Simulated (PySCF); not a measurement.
All values below come from B3LYP-D3(BJ)/def2-TZVP // TPSS-D3(BJ)/def2-SVP (PySCF 2.14.0). Isolated molecules, 0 K electronic values unless said otherwise. One relaxed conformer stands for a flexible species; it need not be the lowest. B3LYP has the VWN-RPA correlation part, as in Gaussian. 

Reference species: [Zn(NH2)(OCH3)] (neutral, multiplicity 1).

| Item | Value |
|---|---|
| charge on the central atom (Mulliken) | 0.51 e |
| coordination number | 2 |
| charge on the central atom (meta-Löwdin) | 1.20 e |

Changed species: [Zn(NH2)(OH)] (Y = OH; the reference has Y = OCH3).

Predict the effect on the charge on the central atom (Mulliken), coordination number and charge on the central atom (meta-Löwdin).

the charge on the central atom (Mulliken) stays essentially unchanged; the coordination number hardly moves; the charge on the central atom (meta-Löwdin) hardly moves.
